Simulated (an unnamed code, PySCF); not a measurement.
H$_{5}$ClO$_{3}$Si$_{2}$ (SMILES O[Si](O)(O)[SiH2]Cl), singlet, geometry from GFN2-xTB. Base run: PySCF with CASSCF(4,3)/STO-3G.

PySCF was given this input:
```python
from pyscf import gto, scf, mcscf
import numpy

mol = gto.M(
    atom='''
Si    0.77738911   -0.55299322    0.96550536
Cl    1.02838231    1.16393524    2.00873972
Si   -0.52752810   -0.26491051   -0.89650329
O    -0.07650755    1.01014273   -1.80172749
O    -2.09789483   -0.08045876   -0.50954635
O    -0.40382236   -1.58331866   -1.84301267
H     0.23323099   -1.52017306    1.92952420
H     2.13752627   -1.02614136    0.66894454
H    -0.32197911    1.89246245   -1.54162162
H    -2.66099350   -0.84120411   -0.41044114
H     0.25746007   -1.61211333   -2.52671845
''',
    basis='sto-3g',
    verbose=3,
)

mf = scf.RHF(mol)
mf.kernel()
mc = mcscf.CASSCF(mf, 3, 4)
mc.fix_spin_(ss=0.0)
mc.kernel()
occ = numpy.linalg.eigvalsh(mc.fcisolver.make_rdm1(mc.ci, mc.ncas, mc.nelecas))[::-1]
ss = mc.fcisolver.spin_square(mc.ci, mc.ncas, mc.nelecas)[0]
print('natural occupations', occ.round(4), ' <S^2>', round(ss, 4))
```

Programs used: unnamed code, PySCF; a row that names a program was run with it.

The base run was repeated with changes; each row names its change, and settings that it needs were set with it.

```
change                                                ΔE vs base (kcal/mol)            natural occupations  <S^2> of the state
----------------------------------------------------  ---------------------  -----------------------------  ------------------
base                                                                  0.000                 2.00 1.98 0.02                0.00
active space = 4 electrons, 4 orbitals                                    ?                              ?                0.00
solver = newton                                                       0.001                 2.00 1.98 0.02                0.00
active space = 8 electrons, 6 orbitals                                -6.58  2.00 2.00 1.99 1.98 0.02 0.01                0.00
orbitals = fixed (CASCI); correction = SC-NEVPT2                     -102.9                 2.00 2.00 0.00                0.00
state_average = 2 states                                                  ?                              -                   -
active space = 8 electrons, 8 orbitals                                    ?                              ?                0.00
start = MP2 natural orbitals                                          -2.21                 2.00 1.98 0.02                0.00
orbitals = fixed (CASCI)                                               5.30                 2.00 2.00 0.00                0.00
fix_spin_ = off                                                       0.000                 2.00 1.98 0.02                0.00
code = unnamed; correction = SC-NEVPT2, all electrons                 -104.6                              -                   -
```

Problem. What belongs in the gaps?

Solution. 
- active space = 4 electrons, 4 orbitals, ΔE vs base (kcal/mol): -5.36
- active space = 4 electrons, 4 orbitals, natural occupations: 1.99 1.98 0.02 0.01
- state_average = 2 states, ΔE vs base (kcal/mol): 2.33
- active space = 8 electrons, 8 orbitals, ΔE vs base (kcal/mol): -34.08
- active space = 8 electrons, 8 orbitals, natural occupations: 1.99 1.98 1.98 1.97 0.03 0.02 0.02 0.01

Active orbitals are taken around the Fermi level unless the row says otherwise; CASSCF can end in different local minima, and two programs can end on different orbitals. State-averaged rows give the lowest state.

The unnamed code warned in this series: other orbitals give a lower active-space energy.
